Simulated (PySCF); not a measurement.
# Two-component Hartree-Fock for Sg⁸⁰⁺ (seaborgium, charge +80)

Start: [Ar] 3d8; 3d3/2 filled at m_j = -3/2, -1/2, +1/2, +3/2; 3d5/2 filled at m_j = -1/2, +1/2, +3/2, +5/2. Calculated with PySCF 2.14 in an even-tempered Gaussian basis (14 s from 33 bohr⁻², ratio 2.8; 13 p from 43 bohr⁻², ratio 2.8; 8 d from 43 bohr⁻², ratio 2.8; 3 f from 150 bohr⁻², ratio 3): generalised Hartree-Fock with the X2C-1e Hamiltonian and a Gaussian nucleus; one run each with spin-orbit coupling (SO) switched off, then screened by Boettger's factors.

| spinor shell | electrons | ε, spin-free (eV) | ε, screened SO (eV) | weight of nominal j (screened SO) | rms radius, screened SO (bohr) |
| --- | --- | --- | --- | --- | --- |
| 1s1/2 | 2 | -172316.9 | -172114.7 | 1.000 | 0.0120 |
| 2s1/2 | 2 | -39272.4 | -39206.7 | 1.000 | 0.0490 |
| 2p1/2 | 2 | -32116.4 | -38232.0 | 1.000 | 0.0403 |
| 2p3/2 | 4 | -32116.4 | -30215.2 | 1.000 | 0.0517 |
| 3s1/2 | 2 | -14550.8 | -14531.7 | 1.000 | 0.124 |
| 3p1/2 | 2 | -12552.2 | -14116.3 | 1.000 | 0.116 |
| 3p3/2 | 4 | -12552.2 | -12044.1 | 1.000 | 0.138 |
| 3d3/2 | 4 | -11256.2 | -11481.5 | 1.000 | 0.117 |
| 3d5/2 | 4 | -11256.2 | -11097.4 | 1.000 | 0.122 |

| quantity | spin-free | screened SO |
| --- | --- | --- |
| E (hartree) | -33422.54883 | -33660.19425 |
| M_J | 4 | 4 |
| ⟨J²⟩ | 20.000 | 20.000 |
| ⟨L²⟩ | 12.000 | 13.757 |
| ⟨S²⟩ | 2.000 | 1.989 |

Each row is a mean over spinors that exchange with the open shell spreads, by up to 57.216 eV (3p3/2).

Breit and QED terms are absent; they matter most for the inner s and p1/2 levels.

Densities and radii are taken from the X2C orbitals without a picture-change correction, which distorts them close to the nucleus.

Without spin-orbit coupling the j labels of p, d and f shells carry no meaning; the spin-free column gives the mean over the occupied spinors of each nl shell.

Of two timed runs behind this, the shorter took 5.1 s of wall time and the longer 9.3 s, on one thread of AMD EPYC 7R13. The hosts were shared with other jobs, which can slow a run. Work shared with other runs, such as the integrals, isn't counted.
